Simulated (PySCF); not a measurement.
Ionisation energy of Hs⁸³⁺ by level of theory

Hs⁸³⁺ [Ar] 3d7 (4F) → Hs⁸⁴⁺ [Ar] 3d6 (5D), as a difference of total energies. All numbers are calculated (PySCF 2.14, scalar relativity by spin-free X2C-1e, in an even-tempered Gaussian basis (16 s from 31 bohr⁻², ratio 2.5; 13 p from 40 bohr⁻², ratio 2.5; 7 d from 40 bohr⁻², ratio 2.5; 4 f from 150 bohr⁻², ratio 2.7; 3 g from 230 bohr⁻², ratio 2.7)). Correlated levels: outer shells: [Ne] frozen; virtual orbitals above 40 to 60 times the deepest correlated orbital energy dropped. The calculations carry no spin-orbit coupling.

| method | ionisation energy (eV) |
| --- | --- |
| UHF | 11992.2 |
| LDA | 11988.5 |
| PBE0 | 11992.1 |
| r2SCAN | 11994.8 |
| revPBE | 11991.3 |
| MP2 (outer shells) | 11993.5 |
| SCS-MP2 (outer shells) | 11993.6 |

Task: Estimate what PBE gives.

Result: 11991.3 eV, closest to revPBE among the rows shown.

Task: Estimate what TPSS gives.

Result: 11991.5 eV, closest to revPBE among the rows shown.

Spin-orbit coupling is strong in these open shells (close to jj coupling). The scalar numbers leave it out and a first-order estimate fails, so it can dominate the gap to the real levels.

Breit and QED terms and the two-electron picture change are absent.

For comparison: 11830 ± 190 eV (theoretical estimate listed by NIST; NIST Atomic Spectra Database, ionization energies).
